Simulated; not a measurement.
Two members of one family (Series GeH2MeX), computed with an electronic-structure code in the gas phase. The two geometries come from different levels. Binding counts from free atoms in the multiplicity of their measured ground term, without zero-point energy. A dash marks a value that wasn't run or was left out as unsound. The structures are stationary points that may keep the symmetry of their start.

First: GeH2Me(vinyl) (singlet, charge 0, r2SCAN-D4/def2-SVP geometry).

```xyz
12

Ge   -0.5195    0.5084    0.5440
H     0.3188    0.7584    1.8121
H    -1.5550    1.6408    0.3911
C    -1.4586   -1.2022    0.6670
H    -2.1562   -1.2030    1.5174
H    -0.7400   -2.0238    0.7993
H    -2.0338   -1.3882   -0.2535
C     0.6871    0.5061   -0.9770
C     2.0166    0.6374   -0.8719
H     0.2536    0.3738   -1.9792
H     2.5098    0.7764    0.0988
H     2.6771    0.6158   -1.7483
```

| level | HOMO (eV) | LUMO (eV) | gap (eV) | vertical IE (eV) | vertical triplet (eV) | binding per atom (eV) |
| --- | --- | --- | --- | --- | --- | --- |
| PBE-D4/def2-SVP | -6.51 | -1.08 | 5.42 | – | – | 3.83 |
| PBE-D4/def2-TZVP | -6.60 | -1.28 | 5.33 | 9.53 | 4.29 | 3.81 |
| r2SCAN-D4/def2-TZVPD | -6.82 | -1.09 | 5.73 | – | – | 3.77 |
| PBE0-D4/def2-TZVP | -7.72 | -0.27 | 7.45 | 9.72 | 4.12 | 3.77 |
| r2SCAN0-D4/def2-TZVP | -7.87 | -0.15 | 7.71 | – | – | 3.74 |

Second: GeH2Me(OMe) (singlet, charge 0, PBE-D4/def2-SVP geometry).

Cartesian coordinates in Å:
```
Ge -0.1031 0.3910 0.6506
H -0.9730 -0.4005 1.6771
H 1.2529 0.7887 1.3137
C -1.0447 1.9193 -0.1133
H -1.3202 2.6399 0.6819
H -1.9657 1.5755 -0.6213
H -0.3975 2.4301 -0.8516
O 0.2436 -0.6870 -0.7596
C 0.9287 -1.8982 -0.5299
H 1.9499 -1.7479 -0.0993
H 1.0522 -2.4215 -1.5022
H 0.3769 -2.5894 0.1540
```

Question: Estimate how these quantities change from the first to the second (second minus first).

Answer: 
| level | Δ HOMO (eV) | Δ LUMO (eV) | Δ gap (eV) | Δ vertical IE (eV) | Δ vertical triplet (eV) | Δ binding per atom (eV) |
| --- | --- | --- | --- | --- | --- | --- |
| PBE-D4/def2-SVP | 0.69 | 1.13 | 0.45 | – | – | -0.16 |
| PBE-D4/def2-TZVP | 0.59 | 1.05 | 0.46 | -0.09 | 1.63 | -0.16 |
| r2SCAN-D4/def2-TZVPD | 0.44 | 1.05 | 0.61 | – | – | -0.15 |
| PBE0-D4/def2-TZVP | 0.15 | 0.92 | 0.77 | -0.02 | 2.15 | -0.17 |
| r2SCAN0-D4/def2-TZVP | 0.06 | 1.02 | 0.96 | – | – | -0.16 |

Wall time of the runs with 12 atoms in the input: PBE-D4/def2-SVP single point (2 runs), 1.1 to 3.7 s each; PBE-D4/def2-TZVP single point (6 runs), 1.7 to 7.5 s each; PBE-D4/def2-SVP relaxation, 6 s; PBE0-D4/def2-TZVP single point (6 runs), 3 to 13 s each; r2SCAN0-D4/def2-TZVP single point (2 runs), 4.1 to 15 s each; r2SCAN-D4/def2-TZVPD single point (4 runs), 5.5 to 31 s each; r2SCAN-D4/def2-SVP relaxation, 29 s. They ran on 4 threads of Arm Neoverse V1 or Intel Xeon at 2.5 GHz. Launch command: `dft run in.yaml --threads 4 --pin off --events-out ev --progress --plain --max-ram 3916MiB`. The times give a sense of scale, and aren't a controlled comparison. The hosts were shared, so the times are rough. The program was a development build.
